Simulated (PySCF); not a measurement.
Mapped SMILES: `[CH3:1][O:2][Si:3]([Cl:4])([CH:5]=[O:6])[O:7][CH3:8]` (H(Xn): hydrogen on atom n).

Fast rotation and ring inversion assumed for equivalent nuclei, in vacuum, no relativistic terms, one computed conformer. Structure optimised with GFN2-xTB; NMR shieldings at PBE0/pcSseg-1/GIAO; PySCF 2.14.

Shifts are taken against calculated references (same method and geometry level): TMS for 13C (σref 186.93), 1H (σref 31.72), 29Si (σref 349.16); H2O for 17O (σref 336.08); HCl for 35Cl (σref 949.78).

```tsv
atoms	nucleus	count	δ (ppm)
O6	17O	1	?
Cl4	35Cl	1	18
H(C5)	1H	1	11.51
O2/O7	17O	2	40.3
C5	13C	1	242.5
Si3	29Si	1	-78.2
C1/C8	13C	2	?
H(C1)/H(C8)	1H	6	4.01
```

**Question.** Estimate the values marked ?.

**Answer.** 
- C1/C8: 53.6 ppm, methyl carbon bonded to O; pulled downfield by the heteroatom
- O6: 918.7 ppm, carbonyl oxygen

Shifts are as computed. Against solution values, carbons near 30 ppm lie about +3 ppm off and those near 130 ppm about +5 ppm. Of 1309 compounds with measured shifts, 239 miss one by over three times the rms of a fit or turn the order of signals round; such compounds aren't used in these exercises. Unscaled 17O shifts of doubly bonded oxygen tend to come out too high, by tens of ppm or more. Experimental scales use liquid or dissolved standards, which lie at an offset from isolated H2O (liquid H2O: subtract about 36 ppm).

Cost: the PBE0/pcSseg-1 NMR shielding run behind this (15 atoms in its input) took 53 s (wall time) on one thread of Arm Neoverse N1, with a peak memory of 0.82 GiB. The host was shared with other jobs, which can slow a run.
